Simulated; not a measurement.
The numbers below are computed, except where a source is named.
P3+, 12 electrons, occupied as [Ne] 3s2. Code: a radial shooting solver on a logarithmic mesh with Libxc functionals. Model: non-relativistic Kohn-Sham, PBE, spin-polarised, spherical densities, point nucleus.

Radial electron density D(r) = 4 pi r^2 rho(r):

r (bohr)  D(r) (e/bohr)
0.008642          1.590
0.009744          1.955
0.01099           2.395
0.01239           2.919
0.01397           3.539
0.01575           4.266
0.01775           5.106
0.02002           6.066
0.02239           7.070
0.02525           8.253
0.02846           9.532
0.03209           10.88
0.03618           12.25
0.0408            13.58
0.046             14.81
0.05186           15.85
0.05848           16.61
0.06593           17.03
0.07434           17.03
0.08315           16.65
0.09375           15.85
0.1057            14.75
0.1192            13.48
0.1344            12.26
0.1515            11.29
0.1708            10.78
0.1926            10.85
0.2172            11.50
0.2448            12.61
0.2739            13.84
0.3088            15.05
0.3482            15.80
0.3925            15.84
0.4426            15.01
0.499             13.37
0.5626            11.15
0.6344            8.669
0.7153            6.310
0.8064            4.368
0.9093            2.998
1.017             2.234
1.147             1.843
1.293             1.701
1.458             1.618
1.644             1.463
1.853             1.200
2.089            0.8741
2.356            0.5580
2.656            0.3092
2.995            0.1468
3.35            0.06265
3.777           0.02085
4.258          0.005591
4.801          0.001181
5.413         0.0001916

D(r) has 2 maxima, at r = 0.0703, 0.371 bohr, and minima at 0.179 bohr, inside which lie 2.19 electrons.

Time and hardware: the run behind this took 0.14 s (wall time) on one thread (processor not recorded).
